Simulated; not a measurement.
The cluster Si3C. The state is a singlet with charge 0. Geometry r2SCAN-D4/def2-TZVP.

```xyz
4

Si   -0.949   -1.594   -1.927
Si    1.036    1.744    2.129
Si    0.256    0.424    0.515
C    -0.343   -0.574   -0.718
```

B3LYP takes the VWN-RPA correlation. The restricted singlet is unstable towards broken spin symmetry in Hartree–Fock (as tested in another run); at PBE-D4/def2-TZVP, r2SCAN-D4/def2-TZVP, r2SCANh-D4/def2-TZVP, B3LYP-D4/def2-TZVP and others this wasn't settled. At PBE-D4/def2-TZVP, r2SCAN-D4/def2-TZVP an occupied level of the charge 0 singlet lies above an empty one (by up to 0.34 eV), so this SCF solution is probably not the lowest. The geometry of the singlet was relaxed on an unsound state (an occupied level 0.17 eV above an empty one). Another isomer (triplet) lies 1.09 eV lower at PBE0-D4/def2-TZVP; other spin states weren't run for this one.

Question: Estimate the orbital energies around the gap (eV) with PBE-D4/def2-TZVP, r2SCAN-D4/def2-TZVP, r2SCANh-D4/def2-TZVP, B3LYP-D4/def2-TZVP, PBE0-D4/def2-TZVP.

Answer: 
| orbital | PBE-D4/def2-TZVP | r2SCAN-D4/def2-TZVP | r2SCANh-D4/def2-TZVP | B3LYP-D4/def2-TZVP | PBE0-D4/def2-TZVP |
| --- | --- | --- | --- | --- | --- |
| HOMO−9 | -94.54 | -96.80 | -98.78 | -99.19 | -100.12 |
| HOMO−8 | -94.41 | -96.65 | -98.62 | -99.04 | -99.97 |
| HOMO−7 | -16.03 | -16.91 | -17.64 | -17.65 | -18.19 |
| HOMO−6 | -13.08 | -13.60 | -14.20 | -14.40 | -14.79 |
| HOMO−5 | -11.32 | -11.74 | -12.27 | -12.48 | -12.82 |
| HOMO−4 | -7.71 | -7.95 | -8.35 | -8.58 | -8.82 |
| HOMO−3 | -6.75 | -6.97 | -7.25 | -7.38 | -7.60 |
| HOMO−2 | -6.54 | -6.80 | -7.18 | -7.27 | -7.56 |
| HOMO−1 | -6.53 | -6.78 | -7.16 | -7.26 | -7.54 |
| HOMO | -4.78 | -4.96 | -5.24 | -5.33 | -5.56 |
| LUMO | -5.12 | -5.13 | -4.85 | -4.46 | -4.40 |
| LUMO+1 | -3.03 | -2.92 | -2.61 | -2.32 | -2.20 |
| LUMO+2 | -2.81 | -2.76 | -2.52 | -2.26 | -2.18 |
| LUMO+3 | -1.62 | -1.39 | -1.09 | -0.93 | -0.77 |
| LUMO+4 | -1.02 | -0.76 | -0.40 | -0.21 | -0.04 |
| LUMO+5 | -0.78 | -0.56 | -0.25 | -0.09 | 0.05 |

Wall times with 4 atoms in the input: B3LYP-D4/def2-TZVP single point, 4.6 s; PBE-D4/def2-TZVP single point, 6.5 s; PBE0-D4/def2-TZVP single point, 9.5 s; r2SCAN-D4/def2-TZVP single point, 18 s; r2SCANh-D4/def2-TZVP single point, 19 s. They ran on 4 threads of Arm Neoverse V2. Launch command: `dft run in.yaml --threads 4 --pin off --events-out ev --progress --plain --max-ram 3916MiB`. Each time covers all that its run computed. The hosts were shared with other jobs. The program was a development build.
